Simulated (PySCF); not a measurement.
**Ionisation energy along the 5-electron series**

Calculated with PySCF 2.14 and a two-component X2C-1e Hamiltonian (Gaussian nucleus, no Breit or QED terms), each ion in its own even-tempered basis scaled to its charge; GMP2 freezes nothing and drops the highest virtual spinors. Values in eV. NIST values: (m) measured, (s) semi-empirical, (t) theoretical.

```
  ion  configuration  GHF (spin-free)  GMP2 (spin-free)  GHF (screened spin-orbit)  GMP2 (screened spin-orbit)             NIST
Fm⁹⁵⁺   [He] 2s2 2p1          34444.8           34445.3                    39162.4                     39159.1  39100 ± 400 (t)
No⁹⁷⁺   [He] 2s2 2p1          36000.4           36000.9                    41253.1                     41249.7  41200 ± 400 (t)
```

(1) Fill in the row of Md⁹⁶⁺.

Results:

(1) configuration: [He] 2s2 2p1; GHF (spin-free): 35217.3; GMP2 (spin-free): 35217.8; GHF (screened spin-orbit): 40195.5; GMP2 (screened spin-orbit): 40192.2; NIST: 40100 ± 400 (t).
